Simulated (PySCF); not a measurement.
Finite-field polarisability of Po⁻ (polonium, charge -1)

[Xe] 4f14 5d10 6s2 6p5, 2P determinant. Computed with PySCF 2.14 in aug-cc-pVTZ-PP with one added diffuse shell each of d, f type with ECP60MDF (6s5p5d3f, 67 functions), with a scalar-relativistic core potential. Frozen: 5s2 5p6 5d10. Energy changes in a uniform field (μhartree):

```
axis  F (au)        HF       MP2      CCSD   CCSD(T)
   x  0.0015   -94.517  -103.489  -102.596  -105.407
   x   0.003  -378.374  -414.380  -410.808  -422.112
   y  0.0013   -94.190  -102.988  -102.019  -105.232
   y  0.0026  -377.164  -412.415  -408.576  -421.477
   z  0.0013   -94.190  -102.988  -102.019  -105.232
   z  0.0026  -377.164  -412.415  -408.576  -421.477
```

(1) Derive α along x at CCSD(T) from the two fields.

(2) And the mean polarisability at each level?

The polarisability of an anion needs two sets of diffuse s and p functions; this basis lacks them, so these values show the method and not the converged property.

Spin-orbit coupling, absent here, splits the open shell strongly.

Answers

(1) With ΔE = −αF²/2 − γF⁴/24, α = −(16 ΔE(F) − ΔE(2F))/(6F²) = 93.66 bohr³.

(2) HF 102.3, MP2 111.9, CCSD 110.8, CCSD(T) 114.2 bohr³.
